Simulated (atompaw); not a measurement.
**u(r) = r·R(r): atom against pseudo-atom (protactinium (Pa))**

Columns: radius, all-electron u(r) and pseudo u(r) of the 7s shell (level -4.19 eV) of protactinium in the configuration [Xe] 4f14 5d10 5f2 6s2 6p6 6d1 7s2 7p0; PBEsol, scalar-relativistic, PAW (atompaw) scheme, atompaw 4.2.0.5.

```csv
r (bohr),all-electron,pseudo
0.115,0.0874,-0.0374
0.231,-0.1147,-0.0741
0.346,-0.0275,-0.1085
0.462,0.1389,-0.1401
0.577,0.1723,-0.1673
0.692,0.0901,-0.1891
0.808,-0.0376,-0.2046
0.923,-0.1542,-0.2123
1.038,-0.2347,-0.2116
1.154,-0.2727,-0.2013
1.269,-0.2716,-0.1813
1.385,-0.2394,-0.1511
1.500,-0.1856,-0.1115
1.615,-0.1179,-0.0631
1.731,-0.0422,-0.0068
1.846,0.0351,0.0549
1.962,0.1117,0.1205
2.077,0.1836,0.1864
2.192,0.2500,0.2504
2.308,0.3104,0.3104
2.423,0.3633,0.3633
2.538,0.4092,0.4092
2.654,0.4487,0.4487
2.769,0.4814,0.4814
2.885,0.5083,0.5083
3.000,0.5295,0.5295
```

**Question.** How many radial nodes do the two functions have?

**Answer.** The all-electron 7s function has n − l − 1 = 6 (the table is too coarse to show those close to the nucleus); the pseudo-wave has 1, since 1 lower shell of the same l stays in the valence.

**Question.** At about which radius was the pseudo-wave matched?

**Answer.** 2.35 bohr. The columns agree to 0.0005 from 2.19 bohr on; several derivatives are matched, so the curves merge somewhat inside the radius.

**Question.** Is the pseudo-wave norm-conserving?

**Answer.** No, it belongs to a PAW set: the norm inside the radius is not constrained, and the difference is carried by the augmentation charge.

Time and hardware: the atompaw run behind this took 12 s of wall time on one thread (processor not recorded).
